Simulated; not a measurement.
The program was given this input:
Input:
```yaml
crystal:
  periodic: [false, false, false]
  atoms:
    - {symbol: O, position_ang: [1.38853713, -0.51590583, 0.01051031]}
    - {symbol: B, position_ang: [0.20908749, -0.07768568, 0.00158265]}
    - {symbol: O, position_ang: [-1.00172711, -0.92452147, -0.01805196]}
    - {symbol: O, position_ang: [-0.15521681, 1.35437970, 0.00929466]}
    - {symbol: H, position_ang: [-1.79094674, -0.38149600, -0.00178848]}
    - {symbol: H, position_ang: [-1.10723642, 1.45830523, -0.02014885]}
basis:
  gaussian:
    orbitals: 6-31G
total_charge: -1
magnetization: {spin_polarized: false}
correlation: {method: ccsd, electrons: all}
```

Problem. Estimate the MP2 correlation energy that CCSD/6-31G returns for this input.

Solution. -0.4300 Eh

Problem. What is the computed number of basis functions (CCSD/6-31G)?

Solution. 40

Problem. What coupled-cluster correlation energy (without the perturbative part) does CCSD/6-31G give?

Solution. -0.4356 Eh

A gas-phase anion may not be bound at this level; its values then depend on the basis.
